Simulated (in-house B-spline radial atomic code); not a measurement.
# Response and correlation of Fm⁹⁶⁺

Closed shell [He] 2s2. Computed with an all-electron radial atomic-structure program (B-spline basis): Dirac-Hartree-Fock, relativistic RPA (time-dependent Dirac-Hartree-Fock) for the response and second-order many-body perturbation theory for correlation, no-pair Dirac-Coulomb Hamiltonian, finite nucleus.

Command:
```bash
python run_mb.py task.json out
```
Settings (nuclear radius in fm, box in bohr, cutoff in hartree):
```
basis_form          2
Z                   100
core_configuration  [He] 2s2
rms_radius          5.88517
mass_number         257
speed_of_light      137.036
box_radius          1.158
lmax                7
intervals           53
virtual_cutoff      250000.0
```

Run time, properties included: 0.3 s on 1 thread of Intel(R) Xeon(R) Platinum 8259CL CPU @ 2.50GHz (shared host).

```csv
"multipole (bohr³, bohr⁵, bohr⁷)",uncoupled,coupled RPA
dipole,3.1277e-05,5.1655e-05
quadrupole,1.1028e-08,1.1144e-08
octupole,4.4048e-11,?
```

(1) What is the coupled octupole polarisability?

(2) Which subshells carry the dipole polarisability?

(3) What does the dipole shielding factor come to?

Dipole polarisability at imaginary frequency:

| u (Eh) | α(iu) (bohr³) |
| --- | --- |
| 0 | 5.166e-05 |
| 47.8 | 1.115e-05 |
| 143 | 7.151e-06 |
| 287 | 4.324e-06 |
| 478 | 2.475e-06 |
| 955 | 1.027e-06 |
| 1910 | 3.876e-07 |
| 4780 | 9.451e-08 |

(4) What dispersion coefficients follow for two such ions (the dispersion part alone)?

Lowest J = 1 odd-parity excitations:

```json
{"energy (eV)": "331.33", "oscillator strength": "0.00635", "leading channel": "2s1/2 → p1/2", "weight": "1.0"}
{"energy (eV)": "6766.3", "oscillator strength": "0.488", "leading channel": "2s1/2 → p3/2", "weight": "1.0"}
{"energy (eV)": "23252", "oscillator strength": "0.265", "leading channel": "2s1/2 → p1/2", "weight": "1.0"}
{"energy (eV)": "25140", "oscillator strength": "0.208", "leading channel": "2s1/2 → p3/2", "weight": "1.0"}
{"energy (eV)": "30926", "oscillator strength": "0.0583", "leading channel": "2s1/2 → p1/2", "weight": "1.0"}
{"energy (eV)": "31708", "oscillator strength": "0.0678", "leading channel": "2s1/2 → p3/2", "weight": "1.0"}
{"energy (eV)": "34354", "oscillator strength": "0.0228", "leading channel": "2s1/2 → p1/2", "weight": "1.0"}
{"energy (eV)": "34748", "oscillator strength": "0.0306", "leading channel": "2s1/2 → p3/2", "weight": "1.0"}
```

Second-order correlation energy by the highest angular momentum of the excited pair (hartree): s -0.03682, p -0.2685, d -0.01113, f -0.002895, g -0.001074, h -0.0004894, i -0.0002316, k -0.0001303.

(5) What is the second-order correlation energy at the partial-wave limit?

Answers

(1) 4.4368e-11 atomic units, +1 % against the uncoupled value.

(2) 2s1/2 100.0 %, 1s1/2 0.0 %.

(3) The dipole shielding factor is 0.038, against the exact N/Z = 4/100 = 0.040 of the non-relativistic theorem.

(4) C6 = (3/π)∫α(iu)²du = 4.675e-08 hartree·bohr⁶ and C8 = 2.133e-10 hartree·bohr⁸.

(5) The listed waves sum to -0.32124 hartree; extrapolating the increments as (l + 1/2)⁻⁴ gives -0.3215 hartree, -2.19 eV per electron.
